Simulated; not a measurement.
Trend from Ti to Rf: ionisation energy by Delta-SCF between NIST ground configurations, and size. Calculated with a radial shooting solver on a logarithmic mesh with Libxc functionals: scalar-relativistic Kohn-Sham, BLYP, spin-polarised, spherical densities, point nucleus; open shells are filled with parallel spins first (spin-orbit coupling, left out, can overturn this in heavy ions).

species      configuration  configuration of the ion  IE (eV)  NIST (eV)    kind  -e(HOMO) (eV)  outermost  <r> outermost (bohr)
Ti            [Ar] 3d2 4s2              [Ar] 3d2 4s1    6.824      6.828    exp.     4.095 (4s)         4s                  3.59
Zr            [Kr] 4d2 5s2              [Kr] 4d2 5s1    6.570      6.634    exp.     3.804 (4d)         5s                  3.82
Hf       [Xe] 4f14 5d2 6s2         [Xe] 4f14 5d1 6s2    6.678      6.825    exp.     2.872 (5d)         6s                  3.52
Rf       [Rn] 5f14 6d2 7s2         [Rn] 5f14 6d1 7s2    5.734       6.02  theory     2.276 (6d)         7s                  3.33

Reference values: NIST Atomic Spectra Database (exp. = measured, semi-emp. = semi-empirical, theory = theoretical value adopted there). Open shells are spherical and high-spin; term and fine-structure splittings are not resolved. Spin-orbit splitting is averaged out at the scalar-relativistic level.

Cost: 8 timed runs behind this took 0.18 to 0.49 s of wall time each (median 0.33 s), on one thread (processor not recorded).
